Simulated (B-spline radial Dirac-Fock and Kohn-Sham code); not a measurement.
**Electron momentum distribution of Th²⁹⁺: Compton profiles**

System: thorium as Th²⁹⁺, 1s2 2s2 2p6 3s2 3p6 3d10 4s2 4p6 4d10 4f14 5s1.

Input of the calculation (task.json; shells as n, l, electrons):

```json
{"items": [{
  "Z": 90,
  "q": 29,
  "cfg": [[1, 0, 2], [2, 0, 2], [2, 1, 6], [3, 0, 2], [3, 1, 6], [3, 2, 10], [4, 0, 2], [4, 1, 6], [4, 2, 10], [4, 3, 14], [5, 0, 1]],
  "A": 232,
  "rrms": 5.7848,
  "do": ["scatter"],
  "s": [0.0, 0.05, 0.1, 0.15, 0.2, 0.25, 0.3, 0.35, 0.4, 0.45, 0.5, 0.6, 0.7, 0.8, 0.9, 1.0, 1.1, 1.2, 1.4, 1.6, 1.8, 2.0, 2.5, 3.0, 3.5, 4.0, 5.0, 6.0],
  "pz": [0, 0.1, 0.2, 0.3, 0.4, 0.5, 0.6, 0.8, 1.0, 1.2, 1.4, 1.6, 1.8, 2.0, 2.5, 3.0, 4.0, 5.0, 7.0, 10.0, 15.0, 20.0, 30.0, 40.0, 60.0, 100.0],
  "hv_scatter": [5000, 8047.8, 10000, 17479.3, 30000, 100000, 200000, 1000000]
}]}
```

Command: `python xray_run.py task.json out`

Method: the impulse approximation on Dirac-Fock densities. Computed with a radial finite-basis atomic code. pz is in atomic units of momentum; subshell profiles are per electron, for a selection of subshells; open shells are spread over both j values by their weights.

| pz | J total | J 3d3/2 | J 3d5/2 | J 4d5/2 | J 5s1/2 |
| --- | --- | --- | --- | --- | --- |
| 0 | 2.946 | 0.0250 | 0.0258 | 0.0611 | 0.208 |
| 0.3 | 2.939 | 0.0250 | 0.0258 | 0.0611 | 0.204 |
| 0.4 | 2.934 | 0.0250 | 0.0258 | 0.0611 | 0.200 |
| 0.5 | 2.928 | 0.0250 | 0.0258 | 0.0611 | 0.195 |
| 0.6 | 2.920 | 0.0250 | 0.0258 | 0.0611 | 0.190 |
| 0.8 | 2.901 | 0.0250 | 0.0258 | 0.0611 | 0.177 |
| 1 | 2.878 | 0.0250 | 0.0258 | 0.0611 | 0.161 |
| 1.2 | 2.852 | 0.0250 | 0.0258 | 0.0611 | 0.144 |
| 1.4 | 2.823 | 0.0250 | 0.0258 | 0.0611 | 0.126 |
| 1.6 | 2.793 | 0.0250 | 0.0258 | 0.0611 | 0.109 |
| 1.8 | 2.762 | 0.0250 | 0.0258 | 0.0611 | 0.0927 |
| 2 | 2.731 | 0.0250 | 0.0258 | 0.0610 | 0.0779 |
| 2.5 | 2.652 | 0.0250 | 0.0258 | 0.0608 | 0.0498 |
| 3 | 2.574 | 0.0250 | 0.0258 | 0.0601 | 0.0348 |
| 4 | 2.401 | 0.0250 | 0.0258 | 0.0572 | 0.0288 |
| 5 | 2.182 | 0.0249 | 0.0257 | 0.0513 | 0.0267 |
| 7 | 1.661 | 0.0246 | 0.0254 | 0.0329 | 0.0103 |
| 10 | 1.028 | 0.0231 | 0.0236 | 0.0104 | 0.00399 |
| 15 | 0.5146 | 0.0173 | 0.0172 | 0.00254 | 0.00162 |
| 20 | 0.2927 | 0.0106 | 0.0102 | 0.00234 | 0.000409 |
| 30 | 0.1173 | 0.00290 | 0.00259 | 0.000844 | 0.000267 |
| 40 | 0.05618 | 0.000732 | 0.000608 | 0.000209 | 6.58e-05 |
| 60 | 0.01845 | 6.11e-05 | 4.41e-05 | 1.51e-05 | 1.17e-05 |
| 100 | 0.004313 | 1.53e-06 | < 1e-6 | < 1e-6 | 6.85e-06 |

J(0) = 2.946. The 4f7/2 subshell gives the largest part, 13 %.

Mean momentum ⟨p⟩ by subshell (a.u.): 1s1/2 107, 2s1/2 38.0, 2p1/2 49.4, 2p3/2 40.3, 3s1/2 18.9, 3p1/2 22.5, 3p3/2 19.8, 3d3/2 23.8, 3d5/2 23.0, 4s1/2 10.1, 4p1/2 11.4, 4p3/2 10.4, 4d3/2 11.7, 4d5/2 11.3, 4f5/2 12.4, 4f7/2 12.3, 5s1/2 5.89.
